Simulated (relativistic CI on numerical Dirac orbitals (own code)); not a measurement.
## One change at a time: Og81+

Base calculation: Dirac-Coulomb-Breit CI, orbitals from a KLI potential per configuration, a model potential for QED, unscaled Slater integrals.

Configuration list (outside the closed core [Ar] 3d10): 4s²4p⁶4d, 4s²4p⁶4f, 4s²4p⁵4d², 4s²4p⁵4d4f, 4s4p⁶4d², 4s4p⁶4d4f, 4s²4p⁶5s, 4s²4p⁶5p, 4s²4p⁵4d5s, 4s²4p⁶5d, 4s²4p⁶5f, 4s²4p⁶5g, 4s²4p⁵4d5p, 4s4p⁶4f5s, 4p⁶4d²4f, 4s²4p⁶6s, 4s²4p⁵4d5d, 4p⁶4d³, 4p⁵4d⁴, 4p⁵4d³4f, 4p⁶4d4f², 4p⁶4f³, 4p⁵4d²4f², 4p⁵4d4f³, 4p⁶4f²5s, 4s4p⁶4f², 4s4p⁵4f³, 4s4p⁶4f5p, 4s4p⁵4f²5p, 4p⁶4f²5p. Double excitations out of closed p, d and f shells are left out; levels of such configurations are missing from the list, as are those of other unlisted configurations, and high levels can miss mixing partners. These lack a partner that the ground configuration has and come out too high: 4s²4p⁵4d5s, 4s²4p⁵4d5p, 4s²4p⁵4d5d, 4s²4p⁶5d, 4s²4p⁶5f.

The lowest level and the first level of each name with at least 55 % of one term (blank where a level has no safe partner in the second run):

```
            Level  Base (eV)  Shift (eV)
   4s²4p⁶4d ²D3/2      0.000       0.000
   4s²4p⁶4d ²D5/2    212.030      -0.005
 4s²4p⁵4d² ⁴D°1/2    331.726      -2.503
 4s²4p⁵4d² ⁴G°9/2    537.255      -2.238
4s²4p⁵4d² ²H°11/2    545.970      -2.172
 4s²4p⁵4d² ²G°9/2    561.520      -2.402
 4s²4p⁵4d² ²P°1/2    595.862      -2.304
  4s²4p⁶4f ²F°5/2    625.471      -2.248
  4s²4p⁶4f ²F°7/2    664.424      -2.113
4s²4p⁵4d² ⁴G°11/2    748.178      -2.182
 4s²4p⁵4d4f ⁴G5/2    901.562            
 4s²4p⁵4d4f ⁴D1/2    921.407
```

At this charge energies of transitions that change n are usually good to better than 1 %, and those within a shell (Δn = 0) to a few per cent.

Task: One thing was changed in a second run, which moved the levels as shown. Which?
A. Breit term removed
B. QED terms removed
C. only the first 3 configurations
D. valence Slater integrals scaled by 0.9
E. configuration mixing switched off

Result: C. Only the first 3 configurations. With fewer configurations the levels that remain lose their mixing partners.

LS names give the leading component of a level, which can be under half, so a name can repeat, a term be missing and a line seem to break the LS rules.

Cost: of two timed runs behind this, the shorter took 0.14 s of wall time and the longer 14 s, on one thread of Arm Neoverse V1. The hosts were shared with other jobs.
